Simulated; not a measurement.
Trial structure: GeO2, start shape: bent 150.

```xyz
3

Ge     0.0000     0.0000    -0.2974
O      1.6650     0.0000     0.1487
O     -1.6650     0.0000     0.1487
```
Charge 0, spin multiplicity 1.

The numbers are results of frozen-core MP2/def2-TZVP, restricted, not measurements.

After 6 energy evaluations the energy has fallen by 15.2 kcal/mol and the intended bonds are there, in a shape that is linear. The end point (D∞h): minimum.

Final geometry:
```xyz
3

Ge     0.0000     0.0000     0.0000
O      1.6260     0.0000     0.0000
O     -1.6260     0.0000     0.0000
```

Bonds are judged by distance (1.2 times the sum of covalent radii, 1.32 for bridging hydrogen, 1.5 where pieces are held stiffly; atoms across a flat four-ring of two O, N, S or halogen bridges, and doubly bridged s-block atoms, are not joined).
